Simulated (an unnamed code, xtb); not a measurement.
One start, two levels: C2H11NSi2, drawn as CC[SiH2][SiH2]N.

```xyz
16

C     -0.2190    -0.8550     1.4665
Si    -1.3174    -0.4291     0.0072
Si    -0.6425     1.4554    -0.9888
N      0.7213     1.1089    -2.0937
C      1.1888    -1.2237     1.0180
H     -0.6694    -1.7144     2.0061
H     -0.1770     0.0157     2.1541
H     -1.3158    -1.5332    -0.9637
H     -2.6870    -0.2267     0.5016
H     -1.7619     2.0042    -1.7683
H     -0.2278     2.4334     0.0278
H      1.5575     0.9220    -1.4977
H      0.9176     1.9936    -2.6130
H      1.6855    -0.3504     0.5474
H      1.1589    -2.0680     0.2966
H      1.7880    -1.5328     1.9000
```
Charge 0, spin multiplicity 1.

With GFN2-xTB as run in xtb 6.7.1 the first stationary point (minimum) lies 33.43 kJ/mol below the start; the intended bonds are there; point group C1.

### Question
What does PBE0/def2-TZVP, restricted (unnamed code) give from the same start?

### Answer
The same connectivity: the first stationary point (minimum) lies 29.54 kJ/mol below the start; the intended bonds are there; point group C1.
Bonds (Å): C1–Si2 1.888, C1–C5 1.525, C1–H6 1.095, C1–H7 1.095, Si2–Si3 2.348, Si2–H8 1.493, Si2–H9 1.493, Si3–N4 1.727, Si3–H10 1.490, Si3–H11 1.500, N4–H12 1.007, N4–H13 1.008, C5–H14 1.094, C5–H15 1.093 (the first ones only); angles (°): Si2–C1–C5 114.5, Si2–C1–H6 107.4, Si2–C1–H7 108.0, C5–C1–H6 110.2, C5–C1–H7 110.3, H6–C1–H7 106.0, C1–Si2–Si3 113.4, C1–Si2–H8 109.4, C1–Si2–H9 109.2, Si3–Si2–H8 109.5, Si3–Si2–H9 107.6, H8–Si2–H9 107.6, Si2–Si3–N4 110.6, Si2–Si3–H10 110.3 (the first ones only). PBE0: Another start of this set ends 112.6 kJ/mol lower at this level (C[SiH2]N[SiH2]C; C1). Bonds are judged by distance (1.2 times the sum of covalent radii, 1.32 for bridging hydrogen, 1.5 where pieces are held stiffly; atoms across a flat four-ring of two O, N, S or halogen bridges, and doubly bridged s-block atoms, are not joined).
